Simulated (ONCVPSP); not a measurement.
## Logarithmic derivatives: polonium, ONCV

polonium, optimised norm-conserving Vanderbilt (ONCV), made with ONCVPSP 4.0.1 (LDA (Perdew-Wang 92), fully relativistic). Core [Xe] 4f14, reference 5d10 6s2 6p4. Waves: 6s: rc 1.95 bohr, ncon 4, nbas 9, qcut 2.7 1/bohr, 1 projector; 6p: rc 2.45 bohr, ncon 4, nbas 8, qcut 3.5 1/bohr, 2 projectors, debl 0.3 Ha; 5d: rc 1.70 bohr, ncon 4, nbas 8, qcut 9.1 1/bohr, 2 projectors, debl 3.5 Ha. Local part: polynomial inside 1.30 bohr (lpopt 2, dvloc0 6 Ha). Core correction: Teter function, fcfact 2.5, rcfact 1.3.

Open shells are filled in proportion to 2j + 1.

The phase is arctan(r·R′/R) of the radial function R(r), unwrapped; energies in Ha, scanned from -3 to 5 Ha. A pole is an energy at which the radial function vanishes at the test radius. The pseudo phase is shifted by a multiple of π to meet the all-electron one at the reference energy, and phase errors are pseudo minus all-electron; the curves can meet again beyond the range given. Levels narrower than the energy grid can be missing from the lists of poles.

```
channel  radius (bohr)  reference energy (Ha)  poles, all-electron  poles, pseudo  unbroken range about the reference energy with phases within 0.05 rad  phase error 1 Ha above the reference energy (rad)
      s           1.97                  -0.63                 1.35     0.65, 2.78                                                              below 0.4                                             -0.043
   p3/2           2.49                  -0.19                 1.06     1.06, 3.70                                                              below 2.2                                             -0.000
   p1/2           2.49                  -0.28                 0.65     0.65, 4.41                                                              below 2.2                                             -0.000
   d5/2           1.72                  -1.17                -0.51          -0.51                                                        the whole range                                             -0.000
   d3/2           1.72                  -1.29                -0.71          -0.71                                                        the whole range                                             -0.000
```

Phases in the s channel:

```csv
E (Ha),all-electron,pseudo
-2.98,1.198,1.183
-2.76,1.162,1.145
-2.54,1.116,1.096
-2.32,1.055,1.032
-2.10,0.971,0.944
-1.88,0.850,0.817
-1.66,0.665,0.625
-1.44,0.375,0.333
-1.22,-0.040,-0.073
-1.00,-0.487,-0.501
-0.78,-0.830,-0.832
-0.56,-1.052,-1.053
-0.34,-1.197,-1.201
-0.12,-1.295,-1.306
0.10,-1.366,-1.387
0.32,-1.420,-1.458
0.54,-1.462,-1.528
0.76,-1.497,-1.623
0.98,-1.527,-1.856
1.20,-1.554,-3.642
1.42,-1.578,-4.404
1.64,-1.600,-4.537
1.86,-1.622,-4.597
2.08,-1.643,-4.636
2.30,-1.665,-4.665
2.52,-1.688,-4.689
2.74,-1.713,-4.709
2.96,-1.741,-4.728
3.18,-1.774,-4.746
3.40,-1.813,-4.764
3.62,-1.864,-4.783
3.84,-1.930,-4.802
4.06,-2.024,-4.824
4.28,-2.167,-4.848
4.50,-2.402,-4.878
4.72,-2.795,-4.915
4.94,-3.327,-4.964
```

Timing: the ONCVPSP run behind this took 6.8 s of wall time on one thread (processor not recorded).
